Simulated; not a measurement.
Consider the ligand exchange at the Si–Se bond: `P[Se][SiH2][SeH]` + CH₃OH → `CO[SiH2][SeH]` + `P[SeH]`.

Computed with an electronic-structure code on PBE0-D4/def2-TZVP structures; ΔE is electronic, products minus reactants. CBS: MP2 limit from def2 TZ/QZ plus the TZ coupled-cluster correction, frozen cores. This one scheme is used for every species. Functionals use def2-TZVPP. B3LYP here is the variant with VWN-RPA as its local correlation; programs differ in this. For Se outer-core shells are correlated without core-valence functions, which leaves a few kJ/mol of doubt a bond. Scalar relativity is left out up to krypton. One conformer a species, not always the lowest.

Q: Is it downhill or uphill in electronic energy at CCSD(T)/CBS, and by how much? (Estimate.)

A: The calculation gave: Downhill: ΔE = -5.6 kcal/mol.

Q: What do these levels give: B3LYP-D4, ωB97M-V, PBE, BLYP, r2SCANh, CAM-B3LYP, CCSD(T)/def2-SVP, HF/def2-TZVPP, MP2/def2-TZVPP, HF/def2-QZVPP, SCS-MP2/def2-QZVPP, CCSD/CBS(def2)? (Estimate.)

A: Computed: B3LYP-D4 -6.6, ωB97M-V -6.9, PBE -4.2, BLYP -8.2, r2SCANh -6.2, CAM-B3LYP -9.8, CCSD(T)/def2-SVP -6.7, HF/def2-TZVPP -10.7, MP2/def2-TZVPP -5.4, HF/def2-QZVPP -11.1, SCS-MP2/def2-QZVPP -6.5, CCSD/CBS(def2) -6.4 kcal/mol.

Largest T1 diagnostic among the species: 0.010.

The D4 term adds +1.7 kcal/mol with B3LYP and +0.9 kcal/mol with PBE0; it sums over pairs of atoms, weighted by their polarisabilities, and B3LYP, whose exchange is more repulsive, gets the larger term. At CCSD(T), def2-SVP lies −1.1 kcal/mol from the extrapolated value and def2-TZVPP −1.2 kcal/mol. From BLYP to BHLYP (50 % exact exchange), in def2-TZVPP and without D4, ΔE moves by −1.1 kcal/mol.

Wall times of runs on species here (5 to 10 atoms): PBE0-D4/def2-TZVPP single point (4 runs), 1.2 to 19 s each on 2 to 4 threads; B97M-V/def2-TZVPP single point (4 runs), 4.3 to 33 s each on 2 to 4 threads; MP2/def2-QZVPP single point (3 runs), 8.5 to 74 s each on 2 to 4 threads; CCSD(T)/def2-QZVPP single point, 87 s on 2 threads. They ran on Arm Neoverse V1 or Intel Xeon Platinum 8259CL (where recorded). Some hosts were shared, and the program was a development build.
